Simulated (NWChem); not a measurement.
```csv
,SMILES,formula,geometry optimised at
A,O[Si@@H](F)[SiH2]F,Si2H4OF2,PBE0/def2-SVP
B,F[SiH2]O[SiH2]F,Si2H4OF2,PBE0/def2-SVP
C,O[SiH2][SiH](F)F,Si2H4OF2,PBE0/def2-SVP
D,O=C1CCCS1,C4H6OS,PBE0/def2-SVP
```

Task: Rank by dipole moment, lowest first, as NWChem gives it at PBE/def2-TZVP. Flexible species stand in one conformer each, which need not be the lowest.

Result: C (1.16 D), B (1.56 D), A (2.35 D), D (4.01 D)
